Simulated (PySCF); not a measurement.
Two-component Hartree-Fock for Cf⁹⁰⁺ (californium, charge +90)

Start: [He] 2s2 2p4; 2p1/2 filled at m_j = -1/2, +1/2; 2p3/2 filled at m_j = +1/2, +3/2. Calculated with PySCF 2.14 in an uncontracted even-tempered set (16 s from 94 bohr⁻², ratio 2.4; 14 p from 120 bohr⁻², ratio 2.4; 5 d from 400 bohr⁻², ratio 2.6; 4 f from 600 bohr⁻², ratio 2.6): generalised Hartree-Fock with the X2C-1e Hamiltonian and a Gaussian nucleus; one run each with spin-orbit coupling (SO) switched off, then screened by Boettger's factors.

```
spinor shell  electrons  ε, spin-free (eV)  ε, screened SO (eV)  weight of nominal j (screened SO)  rms radius, screened SO (bohr)
       1s1/2          2          -146881.8            -146716.6                              1.000                          0.0138
       2s1/2          2           -36172.0             -36123.1                              1.000                          0.0549
       2p1/2          2           -31430.5             -35510.5                              1.000                          0.0455
       2p3/2          2           -31430.5             -30025.5                              1.000                          0.0552
```

```
   quantity     spin-free   screened SO
E (hartree)  -18734.33314  -18936.90405
        M_J             2             2
       ⟨J²⟩         6.000         6.000
       ⟨L²⟩         2.000         3.381
       ⟨S²⟩         2.000         1.408
```

Each row is a mean over spinors that exchange with the open shell spreads, by up to 127.20 eV (2s1/2).

Breit and QED terms are absent; they matter most for the inner s and p1/2 levels.

Densities and radii are taken from the X2C orbitals without a picture-change correction, which distorts them close to the nucleus.

Without spin-orbit coupling the j labels of p, d and f shells carry no meaning; the spin-free column gives the mean over the occupied spinors of each nl shell.

Timing: of two timed runs behind this, the shorter needed 7.5 s of wall time and the longer 13 s, on one thread of Arm Neoverse N1. The hosts were shared with other jobs, which can slow a run. Work shared with other runs, such as the integrals, isn't counted.
